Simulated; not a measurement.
Excited configurations of neutral astatine: one electron is placed in a higher orbital outside [Hg] 6p4. The ground configuration is [Hg] 6p5. Calculated with a radial shooting solver on a logarithmic mesh with Libxc functionals: scalar-relativistic Kohn-Sham, r2SCAN, spin-polarised, spherical densities, finite nucleus; open shells are filled with parallel spins first (spin-orbit coupling, left out, can overturn this in heavy ions); meta-GGA in the generalised Kohn-Sham scheme; Fermi nuclear charge, rms radius 5.5391 fm. Excitation = E - E(ground); binding = E(ion) - E, where the ion is the core of charge +1; n* = 1/sqrt(2 binding) in atomic units, and the quantum defect is n - n*.

outer orbital  excitation (eV)  binding (eV)     n*  quantum defect
6d                       8.086         1.922  2.661           3.339
6f                       9.404         0.604  4.747           1.253
7s                       6.300         3.708  1.916           5.084
7d                       8.849         1.159  3.426           3.574

The Delta-SCF ionisation energy is 10.008 eV (NIST Atomic Spectra Database: 9.318 eV, measured). Self-interaction in the functional shifts the binding energies and quantum defects, so they are the method's values and not measured ones. Open shells are spherical and high-spin; term and fine-structure splittings are not resolved. Spin-orbit splitting is averaged out at the scalar-relativistic level.

Run times: 6 timed runs behind this took 0.33 to 0.69 s of wall time each (median 0.38 s), on one thread of Arm Neoverse N1. The hosts were shared with other jobs.
